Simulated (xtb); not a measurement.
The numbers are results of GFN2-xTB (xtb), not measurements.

```
xtb start.xyz --ohess tight --gfn 2 --chrg 0 --uhf 0 --iterations 400

# start.xyz
12

O     -1.082822     2.210412     0.330973
C     -0.495548     1.153741     0.158402
C      0.940237     1.081120    -0.141039
C      1.224675    -0.217460    -0.263000
C      0.057719    -1.131569    -0.067089
C     -1.121384    -0.208492     0.220935
H      1.584768     1.936880    -0.232130
H      2.216691    -0.590142    -0.485622
H      0.235369    -1.815562     0.769151
H     -0.122119    -1.730957    -0.965473
H     -1.899904    -0.301120    -0.541356
H     -1.537683    -0.386850     1.216247
```

Output:

```
[...]
         :::::::::::::::::::::::::::::::::::::::::::::::::::::
         :: total energy             -17.801460626674 Eh    ::
         :: gradient norm              0.000281272707 Eh/a0 ::
         :: HOMO-LUMO gap              3.073548485023 eV    ::
         ::.................................................::
         :: SCC energy               -18.056593969356 Eh    ::
         :: -> isotropic ES            0.027944461565 Eh    ::
         :: -> anisotropic ES          0.001013903909 Eh    ::
         :: -> anisotropic XC          0.008326116436 Eh    ::
         :: -> dispersion             -0.007004611715 Eh    ::
         :: repulsion energy           0.255133342682 Eh    ::
         :: add. restraining           0.000000000000 Eh    ::
         :: total charge              -0.000000000000 e     ::
         :::::::::::::::::::::::::::::::::::::::::::::::::::::

           -------------------------------------------------
          |                Numerical Hessian                |
           -------------------------------------------------
step length          :   0.00500
SCC accuracy         :   0.30000
Hessian scale factor :   1.00000
frozen atoms in %    :   0.00000    0
RMS gradient         :   0.00028
estimated CPU  time      0.01 min
estimated wall time      0.01 min

writing file <hessian>.

 projected vibrational frequencies (cm⁻¹)
eigval :       -0.00    -0.00    -0.00    -0.00     0.00     0.00
eigval :       95.61   279.83   469.44   525.41   611.90   736.25
eigval :      768.00   813.82   870.93   897.39   980.34   986.01
eigval :     1055.73  1096.26  1104.02  1139.48  1164.45  1232.28
eigval :     1277.96  1296.87  1428.35  1457.48  1641.44  1770.51
eigval :     2956.56  2982.07  2997.07  3011.87  3105.83  3142.25
           -------------------------------------------------
          |                Property Printout                |
           -------------------------------------------------

    * Orbital Energies and Occupations

         #    Occupation            Energy/Eh            Energy/eV
      -------------------------------------------------------------
         1        2.0000           -0.7031172             -19.1328
       ...           ...                  ...                  ...
         4        2.0000           -0.6189234             -16.8418
         5        2.0000           -0.5841670             -15.8960
         6        2.0000           -0.5662290             -15.4079
         7        2.0000           -0.5468374             -14.8802
         8        2.0000           -0.5434103             -14.7869
         9        2.0000           -0.5105365             -13.8924
        10        2.0000           -0.5104442             -13.8899
        11        2.0000           -0.4861921             -13.2300
        12        2.0000           -0.4730799             -12.8732
        13        2.0000           -0.4684256             -12.7465
        14        2.0000           -0.4677898             -12.7292
        15        2.0000           -0.4244152             -11.5489
        16        2.0000           -0.3912396             -10.6462 (HOMO)
        17                         -0.2782887              -7.5726 (LUMO)
        18                         -0.1740855              -4.7371
        19                          0.0642776               1.7491
        20                          0.0756754               2.0592
        21                          0.1186754               3.2293
        22                          0.1300460               3.5387
        23                          0.1309364               3.5630
        24                          0.1615404               4.3957
        25                          0.2271562               6.1812
        26                          0.2412278               6.5641
        27                          0.2836852               7.7195
       ...                                ...                  ...
        30                          0.7215065              19.6332
      -------------------------------------------------------------
                  HL-Gap            0.1129509 Eh            3.0736 eV
             Fermi-level           -0.3347641 Eh           -9.1094 eV

     #   Z          covCN         q      C6AA      α(0)
     1   8 O        0.856    -0.368    21.059     6.153
     2   6 C        2.872     0.239    23.026     7.866
     3   6 C        2.931    -0.065    29.629     8.927
     4   6 C        2.956    -0.012    28.315     8.728
     5   6 C        3.840    -0.063    21.686     6.625
     6   6 C        3.836    -0.093    22.250     6.711
     7   1 H        0.926     0.059     2.209     2.324
     8   1 H        0.926     0.048     2.342     2.393
     9   1 H        0.924     0.060     2.201     2.320
    10   1 H        0.924     0.060     2.201     2.320
    11   1 H        0.925     0.068     2.102     2.267
    12   1 H        0.925     0.068     2.102     2.267

 Mol. C6AA /au·bohr⁶  :       1468.273441
 Mol. C8AA /au·bohr⁸  :      34294.734622
 Mol. α(0) /au        :         58.901425

Wiberg/Mayer (AO) data.
largest (>0.10) Wiberg bond orders for each atom

 ---------------------------------------------------------------------------
     #   Z sym  total        # sym  WBO       # sym  WBO       # sym  WBO
 ---------------------------------------------------------------------------
     1   8 O    2.075 --     2 C    1.814
     2   6 C    3.932 --     1 O    1.814     3 C    1.057     6 C    0.976
     3   6 C    3.988 --     4 C    1.835     2 C    1.057     7 H    0.966
     4   6 C    3.985 --     3 C    1.835     5 C    1.038     8 H    0.969
     5   6 C    3.998 --     4 C    1.038     6 C    1.009     9 H    0.954
                            10 H    0.954
     6   6 C    3.996 --     5 C    1.009     2 C    0.976    12 H    0.955
                            11 H    0.955
     7   1 H    0.996 --     3 C    0.966
     8   1 H    0.998 --     4 C    0.969
     9   1 H    0.996 --     5 C    0.954
    10   1 H    0.996 --     5 C    0.954
    11   1 H    0.995 --     6 C    0.955
    12   1 H    0.995 --     6 C    0.955
 ---------------------------------------------------------------------------

Topologies differ in total number of bonds
Writing topology from bond orders to xtbtopo.mol

molecular dipole:
                 x           y           z       tot (Debye)
 q only:        0.546      -1.296      -0.176
   full:        0.657      -1.492      -0.208       4.179
molecular quadrupole (traceless):
                xx          xy          yy          xz          yz          zz
 q only:        2.247       4.655      -4.331       0.215      -1.278       2.084
  q+dip:        2.831       5.913      -5.065       0.189      -1.580       2.235
   full:        2.345       5.859      -5.905       0.578      -1.679       3.560

           -------------------------------------------------
          |                Geometry Summary                 |
           -------------------------------------------------

      molecular mass/u    :       82.1007289
   center of mass at/Å    :       -0.1236207       0.5017784       0.0499520
  moments of inertia/u·Å² :        0.6671944E+02   0.1398133E+03   0.2003118E+03
rotational constants/cm⁻¹ :        0.2526645E+00   0.1205725E+00   0.8415695E-01

 * 9 selected distances

     #   Z          #   Z                                           value/Å
     1   8 O        2   6 C                                       1.2064618
     3   6 C        4   6 C                                       1.3314160
     5   6 C        6   6 C                                       1.5296153 (max)
     3   6 C        7   1 H                                       1.0750625 (min)
     4   6 C        8   1 H                                       1.0775175
     5   6 C        9   1 H                                       1.0921971
     5   6 C       10   1 H                                       1.0921971
     6   6 C       11   1 H                                       1.0898304
     6   6 C       12   1 H                                       1.0898304

 * 3 distinct bonds (by element types)

   Z      Z             #   av. dist./Å        max./Å        min./Å
   1 H    6 C           6     1.0861058     1.0921971     1.0750625
   6 C    6 C           2     1.4305156     1.5296153     1.3314160
   6 C    8 O           1     1.2064618     1.2064618     1.2064618

           -------------------------------------------------
          |               Frequency Printout                |
           -------------------------------------------------
 projected vibrational frequencies (cm⁻¹)
eigval :       -0.00    -0.00    -0.00    -0.00     0.00     0.00
eigval :       95.61   279.83   469.44   525.41   611.90   736.25
eigval :      768.00   813.82   870.93   897.39   980.34   986.01
eigval :     1055.73  1096.26  1104.02  1139.48  1164.45  1232.28
eigval :     1277.96  1296.87  1428.35  1457.48  1641.44  1770.51
eigval :     2956.56  2982.07  2997.07  3011.87  3105.83  3142.25
 reduced masses (amu)
   1:  9.01   2: 12.40   3: 10.58   4: 12.25   5: 12.98   6: 11.88   7:  7.73   8:  8.86
   9: 12.44  10:  6.81  11: 12.39  12: 11.31  13:  3.13  14:  4.94  15:  9.65  16:  3.51
  17:  6.77  18:  8.27  19:  5.94  20:  2.51  21:  2.89  22:  9.35  23:  2.44  24:  5.88
  25:  5.60  26:  7.29  27:  1.87  28:  2.11  29: 11.40  30: 13.38  31:  1.97  32:  1.50
  33:  2.00  34:  1.51  35:  1.83  36:  1.92
 IR intensities (km·mol⁻¹)
   1:  0.76   2:  2.22   3:  0.64   4:  0.65   5:  3.46   6:  1.25   7:  2.87   8:  2.19
   9: 13.12  10:  0.82  11:  2.86  12:  3.29  13: 23.70  14: 12.85  15:  9.42  16:  2.49
  17:  9.54  18: 20.17  19:  9.08  20:  2.29  21:  2.00  22: 90.97  23:  0.66  24:  7.44
  25:  5.86  26:  8.53  27:  7.65  28: 28.56  29: 86.52  30:427.70  31: 12.25  32: 25.41
  33: 14.25  34:  9.36  35: 22.28  36: 16.05
 Raman intensities (Ä⁴*amu⁻¹)
   1:  0.00   2:  0.00   3:  0.00   4:  0.00   5:  0.00   6:  0.00   7:  0.00   8:  0.00
Molecule has the following symmetry elements: (sigma)
It seems to be the Cs point group
   9:  0.00  10:  0.00  11:  0.00  12:  0.00  13:  0.00  14:  0.00  15:  0.00  16:  0.00
  17:  0.00  18:  0.00  19:  0.00  20:  0.00  21:  0.00  22:  0.00  23:  0.00  24:  0.00
  25:  0.00  26:  0.00  27:  0.00  28:  0.00  29:  0.00  30:  0.00  31:  0.00  32:  0.00
  33:  0.00  34:  0.00  35:  0.00  36:  0.00
 output can be read by thermo (or use thermo option).
 writing <g98.out> molden fake output.
 recommended (thermochemical) frequency scaling factor: 1.0
           -------------------------------------------------
          |             Thermodynamic Functions             |
           -------------------------------------------------

cs  symmetry found (for desy threshold:  0.10E+00) used in thermo

          ...................................................
          :                      SETUP                      :
          :.................................................:
          :  # frequencies                          30      :
          :  # imaginary freq.                       0      :
          :  linear?                             false      :
          :  only rotor calc.                    false      :
          :  symmetry                               cs      :
          :  rotational number                       1      :
          :  scaling factor                  1.0000000      :
          :  rotor cutoff                   50.0000000 cm⁻¹ :
          :  imag. cutoff                  -20.0000000 cm⁻¹ :
          :.................................................:

    mode    ω/cm⁻¹     T·S(HO)/kcal·mol⁻¹    T·S(FR)/kcal·mol⁻¹   T·S(vib)
   ------------------------------------------------------------------------
       1     95.61    -1.05599 ( 93.04%)    -0.86411 (  6.96%)    -1.04264
       2    279.83    -0.45758 ( 99.90%)    -0.54625 (  0.10%)    -0.45767
   ------------------------------------------------------------------------

   temp. (K)  partition function   enthalpy   heat capacity  entropy
                                   cal/mol     cal/K/mol   cal/K/mol   J/K/mol
 298.15  VIB   5.44                 1522.683     13.154      8.428
         ROT  0.104E+06              888.752      2.981     25.946
         INT  0.568E+06             2411.435     16.135     34.374
         TR   0.720E+27             1481.254      4.968     39.112
         TOT                        3892.6894    21.1027    73.4868   307.4686

       T/K    H(0)-H(T)+PV         H(T)/Eh          T*S/Eh         G(T)/Eh
   ------------------------------------------------------------------------
    298.15    0.620340E-02    0.101648E+00    0.349159E-01    0.667322E-01
   ------------------------------------------------------------------------

         :::::::::::::::::::::::::::::::::::::::::::::::::::::
         ::                  THERMODYNAMIC                  ::
         :::::::::::::::::::::::::::::::::::::::::::::::::::::
         :: total free energy         -17.734728444190 Eh   ::
         ::.................................................::
         :: total energy              -17.801460626674 Eh   ::
         :: zero point energy           0.095444720783 Eh   ::
         :: G(RRHO) w/o ZPVE           -0.028712538299 Eh   ::
         :: G(RRHO) contrib.            0.066732182483 Eh   ::
         :::::::::::::::::::::::::::::::::::::::::::::::::::::

optimized geometry written to: xtbopt.xyz

           -------------------------------------------------
          | TOTAL ENERGY              -17.801460626674 Eh   |
          | TOTAL ENTHALPY            -17.699812510475 Eh   |
          | TOTAL FREE ENERGY         -17.734728444190 Eh   |
          | GRADIENT NORM               0.000281285939 Eh/α |
          | HOMO-LUMO GAP               3.073550095816 eV   |
           -------------------------------------------------

------------------------------------------------------------------------
```

Cost: about 0.7 core-seconds (a rough figure).
